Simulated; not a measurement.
# Abstraction of Br: CH2BrF + C3H5 → CH2F + C3H5Br

Species: CH2BrF (bromofluoromethane) `FCBr`, singlet; C3H5 `[CH2]C=C`, doublet; CH2F `[CH2]F`, doublet; C3H5Br (allyl bromide) `C=CCBr`, singlet. A radical takes Br: the energy is the difference in strength between two C–Br bonds in different surroundings.

Shapes, held fixed at every level: PBE0-D4/def2-TZVP. Flexible molecules stand in one conformer, not always the lowest. Programs: an electronic-structure code. The zero-point and thermal change to 298 K, harmonic and unscaled (PBE0-D4/def2-TZVP), is -0.5 kJ/mol.

(1) Estimate ΔH(298 K) of this reaction.

Answers

(1) B2PLYP/def2-TZVPP gives ΔH(298 K) = +56.7 kJ/mol; the levels span +56.7 to +73.3. The median of the levels is +61.5. No measured value is set beside it here. Spin contamination: C3H5 (⟨S²⟩ up to 0.95). Open shells run unrestricted. Relativity is left out for Br. Outer-core shells of Br are correlated, in sets that cover them unevenly. Core time is wall time times threads, on shared x86 and Arm servers, and rough.

```tsv
level	kind	ΔH(298 K) (kJ/mol)	core time (sum over the molecules)
HF/def2-SVP	Hartree–Fock	+73.3	–
PBE-D4/def2-TZVPP	GGA	+62.9	14 s
B3LYP-D4/def2-TZVPP	global hybrid	+61.5	19 s
BHLYP-D4/def2-TZVPP	global hybrid	+61.2	15 s
r2SCAN0-D4/def2-TZVPP	global hybrid	+65.8	25 s
wB97X-V/def2-TZVPP	range-separated hybrid	+58.9	38 s
B2PLYP/def2-TZVPP	double hybrid	+56.7	25 s
```

Run times: 32 timed runs behind this (inputs of 4 to 9 atoms) took 0.6 to 70 s of wall time each (median 2.3 s), on 2 to 4 threads of Intel Xeon Platinum 8488C (where recorded). Of these: PBE-D4/def2-TZVPP single point (4 runs), 0.8 to 2.4 s each; PBE0-D4/def2-TZVP vibrational analysis (4 runs), 8 to 70 s each. Each time covers all that its run computed. Some hosts were shared, and the program was a development build.
